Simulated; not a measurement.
Reactions of `N[SiH](O)F`.

Computed with an electronic-structure code on PBE0-D4/def2-TZVP structures; ΔE is electronic, products minus reactants. CCSD(T)/CBS is the MP2 limit (def2-TZVPP, def2-QZVPP) plus CCSD(T) − MP2 in def2-TZVPP, frozen cores. Small cases extrapolate CCSD(T) itself. No spin–orbit coupling; open shells (•) take unrestricted orbitals. For Ge outer-core shells are correlated without core-valence functions, so the limit isn't a true one: a few kJ/mol of doubt a bond, and 10 to 20 or more in all where bonds break to atoms. Scalar relativity is left out up to krypton. One conformer a species, not always the lowest.

(1) Order these by ΔE at CCSD(T)/CBS, lowest first. (Best estimate.)
A. `N[SiH](O)F` + `CBO` → `CBO[SiH](N)F` + H₂O
B. `N[SiH](O)F` + H–F → `O[SiH](F)F` + NH₃
C. `N[SiH](O)F` + `[CH3]`• → `[NH][SiH](O)F`• + CH₄
D. `N[SiH](O)F` + `[NH2][GeH3]` → `O[SiH](F)[NH][GeH3]` + NH₃
E. `N[SiH](O)F` + H• → `[NH][SiH](O)F`• + H₂
F. `N[SiH](O)F` + `[OH]`• → `N[SiH]([O])F`• + H₂O
G. `N[SiH](O)F` + CH₃OH → `CO[SiH](O)F` + NH₃
H. `N[SiH](O)F` + `[OH]`• → `N[Si](O)F`• + H₂O

Largest T1 diagnostic: 0.025, for `N[SiH]([O])F`•, so its coupled-cluster energy is less sure.

Extrapolated directly: `N[SiH](O)F` + `[OH]`• → `N[SiH]([O])F`• + H₂O; `N[SiH](O)F` + H• → `[NH][SiH](O)F`• + H₂; `N[SiH](O)F` + `[CH3]`• → `[NH][SiH](O)F`• + CH₄.

## Answers

(1) H (-99.3 kJ/mol), B (-86.4 kJ/mol), G (-47.9 kJ/mol), D (-13.9 kJ/mol), A (+4.4 kJ/mol), F (+13.6 kJ/mol), C (+39.8 kJ/mol), E (+52.1 kJ/mol).

Wall times of runs on species here (2 to 13 atoms): PBE0-D4/def2-TZVPP single point (18 runs), 0.05 to 11 s each on 2 to 4 threads, plus one NVIDIA H100 GPU for one of the runs; PBE0-D4/def2-TZVP vibrational analysis (16 runs), 0.15 s to 3.2 min each on 2 to 4 threads, plus one NVIDIA H100 GPU for one of the runs. The processor was AMD EPYC 7R13 (where recorded). Some hosts and some GPUs were shared, and the program was a development build.
